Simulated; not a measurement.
Born–Oppenheimer molecular dynamics of CH4Cl2Si (8 atoms, charge 0, multiplicity 1). It starts at the highest image of a converged band, a first-order saddle point between two minima.

Theory: RKS PBE-D4/def2-SVP.

```
ensemble                      : NVE (velocity Verlet)
time step                     : 0.5 fs
steps asked                   : 200
starting velocities drawn for : 300 K
seed                          : 3000
```

Frames 2.5 fs apart, positions in Å, forces in eV/Å.

Velocities at 40 fs (Å/ps):

```
Si 10.03 1.58 -5.21
H -111.28 -30.33 39.97
Cl -3.88 -0.65 -1.13
C -3.00 -1.12 4.40
H 5.50 25.53 -3.70
H -3.03 -13.97 -0.33
H -15.27 15.65 13.47
Cl 0.49 -0.13 2.36
```

```xyz
8
Properties=species:S:1:pos:R:3:forces:R:3 time_fs=40 energy_less_start_eV=-0.876 T=1430
Si -0.402 -0.088 0.390 3.30 0.79 -0.20
H 0.068 -0.336 1.815 -1.32 -0.19 -0.16
Cl 2.084 0.275 0.624 -1.82 -0.21 -0.66
C -0.984 1.414 -0.602 -1.08 0.32 2.03
H -2.005 1.774 -0.243 0.80 -0.21 -0.36
H -0.250 2.228 -0.518 0.14 0.16 -0.07
H -1.077 1.001 -1.592 -0.02 -0.07 -1.00
Cl -0.820 -1.591 -0.964 -0.01 -0.59 0.42
8
Properties=species:S:1:pos:R:3:forces:R:3 time_fs=42.5 energy_less_start_eV=-1.371 T=2067
Si -0.373 -0.084 0.377 3.26 0.52 0.78
H -0.248 -0.415 1.902 -0.99 0.12 -1.06
Cl 2.073 0.273 0.620 -2.32 -0.31 -0.60
C -0.994 1.412 -0.585 -0.58 0.04 1.30
H -1.972 1.831 -0.259 0.07 -0.15 0.11
H -0.248 2.202 -0.521 0.46 0.44 -0.08
H -1.115 1.035 -1.593 0.06 -0.10 -0.79
Cl -0.819 -1.592 -0.958 0.04 -0.56 0.34
8
Properties=species:S:1:pos:R:3:forces:R:3 time_fs=45 energy_less_start_eV=-1.631 T=2402
Si -0.338 -0.078 0.365 2.13 0.11 1.65
H -0.620 -0.486 1.926 0.01 0.50 -1.80
Cl 2.057 0.271 0.616 -2.62 -0.41 -0.46
C -1.007 1.410 -0.563 0.90 -0.02 -0.84
H -1.935 1.881 -0.269 -0.84 0.12 0.61
H -0.224 2.199 -0.529 -0.04 -0.05 -0.12
H -1.149 1.065 -1.635 0.28 0.27 0.76
Cl -0.818 -1.594 -0.951 0.19 -0.52 0.20
8
Properties=species:S:1:pos:R:3:forces:R:3 time_fs=47.5 energy_less_start_eV=-1.614 T=2380
Si -0.298 -0.072 0.357 0.52 -0.20 1.82
H -0.991 -0.529 1.847 1.17 0.73 -1.83
Cl 2.038 0.268 0.611 -2.70 -0.47 -0.30
C -1.016 1.409 -0.545 0.97 0.90 -1.19
H -1.940 1.933 -0.246 -0.15 -0.32 0.51
H -0.201 2.194 -0.543 -0.46 -0.32 -0.06
H -1.168 1.109 -1.638 0.25 0.15 1.00
Cl -0.816 -1.597 -0.944 0.39 -0.47 0.05
8
Properties=species:S:1:pos:R:3:forces:R:3 time_fs=50 energy_less_start_eV=-1.469 T=2194
Si -0.257 -0.066 0.353 -0.98 -0.26 1.32
H -1.294 -0.528 1.661 2.01 0.73 -1.19
Cl 2.013 0.264 0.605 -2.56 -0.49 -0.16
C -1.020 1.412 -0.531 0.51 1.52 0.15
H -1.953 1.967 -0.193 0.72 -0.84 0.23
H -0.202 2.173 -0.561 -0.21 0.11 0.04
H -1.173 1.159 -1.589 -0.07 -0.33 -0.30
Cl -0.814 -1.600 -0.937 0.60 -0.43 -0.09
8
Properties=species:S:1:pos:R:3:forces:R:3 time_fs=52.5 energy_less_start_eV=-1.291 T=1965
Si -0.217 -0.061 0.352 -2.10 -0.10 0.40
H -1.479 -0.485 1.406 2.30 0.53 -0.14
Cl 1.985 0.259 0.599 -2.22 -0.48 -0.01
C -1.021 1.422 -0.517 0.88 0.97 0.76
H -1.929 1.953 -0.124 0.43 -0.65 0.24
H -0.214 2.160 -0.577 0.27 0.74 0.07
H -1.181 1.191 -1.555 -0.35 -0.57 -1.07
Cl -0.810 -1.604 -0.929 0.79 -0.43 -0.24
8
Properties=species:S:1:pos:R:3:forces:R:3 time_fs=55 energy_less_start_eV=-1.154 T=1788
Si -0.183 -0.056 0.352 -2.56 0.24 -0.73
H -1.530 -0.412 1.144 1.88 0.12 1.14
Cl 1.952 0.254 0.593 -1.68 -0.45 0.14
C -1.017 1.437 -0.501 2.14 0.16 -1.04
H -1.883 1.903 -0.040 -0.52 -0.05 0.51
H -0.214 2.188 -0.588 0.02 0.63 0.06
H -1.209 1.192 -1.573 -0.22 -0.17 0.32
Cl -0.806 -1.609 -0.923 0.95 -0.48 -0.39
8
Properties=species:S:1:pos:R:3:forces:R:3 time_fs=57.5 energy_less_start_eV=-0.930 T=1499
Si -0.153 -0.051 0.350 -1.93 0.68 -2.01
H -1.473 -0.332 0.950 0.42 -0.43 2.51
Cl 1.917 0.248 0.587 -0.91 -0.40 0.31
C -1.004 1.453 -0.489 2.23 0.48 -1.63
H -1.861 1.846 0.071 -0.21 -0.07 0.11
H -0.215 2.251 -0.596 -0.56 0.08 0.07
H -1.250 1.183 -1.575 -0.05 0.18 1.15
Cl -0.800 -1.615 -0.917 1.02 -0.53 -0.50
8
Properties=species:S:1:pos:R:3:forces:R:3 time_fs=60 energy_less_start_eV=-0.842 T=1388
Si -0.128 -0.043 0.343 -1.39 0.89 -2.97
H -1.392 -0.276 0.904 -0.94 -0.78 3.31
Cl 1.880 0.241 0.582 0.13 -0.31 0.48
C -0.979 1.472 -0.484 1.12 0.88 0.00
H -1.849 1.784 0.186 0.77 -0.25 -0.79
H -0.247 2.321 -0.601 -0.57 -0.10 0.04
H -1.295 1.182 -1.517 -0.15 0.12 0.40
Cl -0.792 -1.622 -0.912 1.02 -0.46 -0.47
8
Properties=species:S:1:pos:R:3:forces:R:3 time_fs=62.5 energy_less_start_eV=-1.252 T=1914
Si -0.106 -0.035 0.331 -3.46 0.53 -2.52
H -1.353 -0.265 1.048 0.28 -0.49 2.38
Cl 1.844 0.233 0.578 1.45 -0.19 0.64
C -0.949 1.494 -0.480 0.47 0.32 1.46
H -1.796 1.711 0.258 0.73 0.03 -0.89
H -0.309 2.387 -0.603 -0.05 0.16 -0.05
H -1.351 1.187 -1.437 -0.39 -0.14 -0.74
Cl -0.782 -1.629 -0.907 0.96 -0.22 -0.27
8
Properties=species:S:1:pos:R:3:forces:R:3 time_fs=65 energy_less_start_eV=-1.597 T=2356
Si -0.092 -0.025 0.313 -5.71 -0.03 -1.04
H -1.296 -0.281 1.328 1.79 0.01 0.32
Cl 1.810 0.225 0.574 2.89 -0.07 0.74
C -0.916 1.518 -0.469 0.22 -0.76 0.17
H -1.705 1.640 0.283 -0.38 0.49 0.13
H -0.376 2.461 -0.609 0.28 0.17 -0.08
H -1.425 1.187 -1.391 0.09 0.12 -0.22
Cl -0.771 -1.637 -0.903 0.83 0.07 -0.01
8
Properties=species:S:1:pos:R:3:forces:R:3 time_fs=67.5 energy_less_start_eV=-1.496 T=2229
Si -0.090 -0.015 0.293 -6.17 -0.43 0.24
H -1.139 -0.298 1.630 1.86 0.30 -1.32
Cl 1.781 0.217 0.572 4.06 0.04 0.75
C -0.882 1.538 -0.458 -0.42 -0.85 -1.14
H -1.635 1.597 0.313 -0.95 0.71 0.73
H -0.428 2.542 -0.618 0.23 -0.49 0.06
H -1.493 1.195 -1.359 0.75 0.45 0.51
Cl -0.758 -1.645 -0.899 0.64 0.28 0.17
```

Of the whole run (100 fs, mean temperature of the second half 1962 K): The conserved energy stayed within 0.29 meV per atom of its start (net change 0.1 meV per atom), so the integration is sound. The kinetic energy rose, since the run started high on the potential surface and went downhill. A run of 0.1 ps of so small a system gives no equilibrium averages. The orbitals stay closed-shell, which can raise the energy where a bond breaks towards radicals; this wasn't checked here.

Run time: 4.6 min on 2 threads of Arm Neoverse V2, on a shared host, peak memory 0.12 GiB.
